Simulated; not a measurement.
`CCO[SiH2]Cl` + `BBr` → `Cl[SiH2]BBr` + ethanol  (formal exchange of groups at the Si–O bond)

Calculated with an electronic-structure code (gas phase, PBE0-D4/def2-TZVP geometries, no zero-point term in ΔE). CBS: MP2 limit from def2 TZ/QZ plus the TZ coupled-cluster correction, frozen cores. DFT in def2-TZVPP. For Br outer-core shells are correlated without core-valence functions, which leaves a few kJ/mol of doubt a bond. Scalar relativity is left out up to krypton. Each species was taken in one conformer, which may not be the lowest.

**Question.** Is it downhill or uphill in electronic energy at CCSD(T)/CBS, and by how much? (Estimate.)

**Answer.** Computed: Uphill: ΔE = +123.9 kJ/mol.

**Question.** What do these levels give: PBE-D4, revPBE-D4, r2SCAN-D4, r2SCAN0-D4, ωB97X-V, revPBE, r2SCAN, r2SCANh, r2SCAN0, CCSD(T)/def2-TZVPP, SCS-MP2/def2-QZVPP, CCSD/CBS(def2)? (An estimate is asked.)

**Answer.** Computed: PBE-D4 104.0, revPBE-D4 105.5, r2SCAN-D4 121.1, r2SCAN0-D4 123.6, ωB97X-V 123.6, revPBE 100.3, r2SCAN 120.5, r2SCANh 121.5, r2SCAN0 122.9, CCSD(T)/def2-TZVPP 124.5, SCS-MP2/def2-QZVPP 134.2, CCSD/CBS(def2) 125.9 kJ/mol.

Largest T1 diagnostic among the species: 0.011.

In def2-TZVPP, CCSD(T) changes the Hartree–Fock value by −18.9 kJ/mol (the triples alone add −2.0 kJ/mol) and MP2 changes it by −10.9 kJ/mol. From BLYP to BHLYP (50 % exact exchange), in def2-TZVPP and without D4, ΔE moves by +14.6 kJ/mol.

Wall times of runs on species here (4 to 12 atoms): revPBE-D4/def2-TZVPP single point (4 runs), 1.2 to 3.8 s each; r2SCAN-D4/def2-TZVPP single point (4 runs), 3.2 to 9.5 s each; MP2/def2-QZVPP single point (3 runs), 15 to 43 s each; PBE0-D4/def2-TZVP vibrational analysis (4 runs), 18 s to 5.1 min each. They ran on 2 to 4 threads of Arm Neoverse N1 or Intel Xeon Platinum 8581C (where recorded). Some hosts were shared, and the program was a development build.
